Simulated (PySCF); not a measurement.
These are B3LYP-D3(BJ)/def2-TZVP // PBE0-D4/def2-TZVP run with PySCF 2.14.0 values and carry that method's errors. Isolated molecules, 0 K electronic values unless said otherwise. One relaxed conformer stands for a flexible species; it need not be the lowest. B3LYP has the VWN-RPA correlation part, as in Gaussian. Delta-SCF ions had no search for a lower state. Excitations are Tamm–Dancoff values on a coarser integration grid. The basis has no diffuse functions, so Rydberg states are missing or too high.

Reference species (SMILES): `C1C(C1)N` (neutral, multiplicity 1).

```
Item                                      Result
--------------------------------------  --------
HOMO                                    -6.66 eV
S1–T1 gap (TDA)                          0.34 eV
vertical ionisation energy (Delta-SCF)   9.24 eV
S1 oscillator strength                     0.014
```

Changed species: `C/C=N\C`.

Task: What does the change do to the HOMO, S1–T1 gap (TDA), vertical ionisation energy (Delta-SCF) and S1 oscillator strength?

Result: the HOMO hardly moves; the S1–T1 gap (TDA) rises by 0.49 eV, to 0.83 eV; the vertical ionisation energy (Delta-SCF) drops by 0.07 eV, to 9.17 eV; the S1 oscillator strength falls by 0.014, to 0.000.
